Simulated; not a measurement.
Relaxations of different proposals for one formula. C3H4Si. Multiplicity 1 throughout.

Calculation: PBE0/def2-TZVP, restricted.

```tsv
	start	first stationary point	final structure	point group	ΔE (kcal/mol)
A	C=C1C=[SiH]1	first-order saddle (Cs; mode on H)	lost Si–C (bonds: 2 C–C, 3 C–H, 1 C–Si, 1 H–Si)	Cs	2.9
B	C#CC=[SiH2]	minimum	same bonds	Cs	6.1
C	C#C[SiH]=C	minimum	same bonds	Cs	0.0
D	C1C2=C1[SiH2]2	minimum	same bonds	C2v	27.7
E	C[Si]1=C=C1	minimum	same bonds	Cs	21.0
```

A symmetric start tends to keep its symmetry and may stop on a saddle point; such points were followed down their imaginary modes. ΔE is the electronic energy of the final structure above the lowest one found. Bonds are judged by distance (1.2 times the sum of covalent radii, 1.32 for bridging hydrogen, 1.5 where pieces are held stiffly; atoms across a flat four-ring of two O, N, S or halogen bridges, and doubly bridged s-block atoms, are not joined). A few starts can't show that the lowest structure is among them. Each isomer stands in the conformation that its start led to.
